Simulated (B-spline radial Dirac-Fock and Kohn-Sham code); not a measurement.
## X-ray scattering factor of Fm⁴⁷⁺

System: fermium as Fm⁴⁷⁺, [Kr] 4d10 4f7.

The computed values come from a radial atomic solver: relativistic Hartree-Fock (Dirac-Fock) wave functions, averaged over the configuration. f₀ is the Fourier transform of the spherical electron density, S the Waller-Hartree incoherent function, and s = sin θ/λ. The electron scattering factor follows from the Mott-Bethe formula f_e = 0.023934 Å⁻¹·(Z − f₀)/s².

```tsv
s (Å⁻¹)	f₀	S	f_e (Å)
0	53.000	0.000	–
0.05	52.951	0.036	450.432
0.1	52.803	0.145	112.962
0.15	52.558	0.325	50.466
0.2	52.218	0.574	28.590
0.25	51.786	0.889	18.463
0.3	51.264	1.266	12.960
0.35	50.658	1.703	9.640
0.4	49.972	2.193	7.484
0.45	49.212	2.732	6.003
0.5	48.382	3.315	4.942
0.6	46.540	4.591	3.554
0.7	44.501	5.976	2.711
0.8	42.319	7.429	2.157
0.9	40.048	8.914	1.771
1	37.742	10.399	1.490
1.1	35.449	11.863	1.277
1.2	33.212	13.287	1.110
1.4	29.034	15.985	0.867
1.6	25.402	18.467	0.697
1.8	22.391	20.753	0.573
2	19.986	22.871	0.479
2.5	16.044	27.559	0.322
3	13.740	31.428	0.229
3.5	11.947	34.514	0.172
4	10.289	36.954	0.134
5	7.533	40.556	0.089
6	5.864	43.149	0.063
```

f₀ starts at the number of electrons, 53, and has fallen to half at s ≈ 1.54 Å⁻¹. The sum of ⟨r²⟩ over the electrons is 2.682 bohr². For an ion f_e diverges as s goes to zero, because of the net charge.
